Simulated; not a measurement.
Coulomb parameter of the 5f shell of the fermium ion Fm2+ in the model configuration [Rn] 5f11 7s1, as a second difference U = [E(n + 1) + E(n - 1) - 2 E(n)] / (1)^2 with all orbitals relaxed. "Bare": the charge of the atom changes with n. "Screened": the 7s shell takes up the change at fixed total charge, which measures U(5f,5f) + U(7s,7s) - 2 U(5f,7s). Method: scalar-relativistic Kohn-Sham, PBE, spin-unpolarised, spherical densities, point nucleus; computed with a radial shooting solver on a logarithmic mesh with Libxc functionals.

case	configuration	E - E(n) (eV)
start	[Rn] 5f11 7s1	0.000
bare +1	[Rn] 5f12 7s1	-18.727
bare -1	[Rn] 5f10 7s1	33.734
screened +1	[Rn] 5f12	-6.096
screened -1	[Rn] 5f10 7s2	10.783

U(bare) = 15.007 eV, U(screened by 7s) = 4.687 eV, against the Slater integral F0(5f,5f) = 23.284 eV with frozen orbitals.

Run times: 5 timed runs behind this took 0.16 s of wall time each, on one thread (processor not recorded).
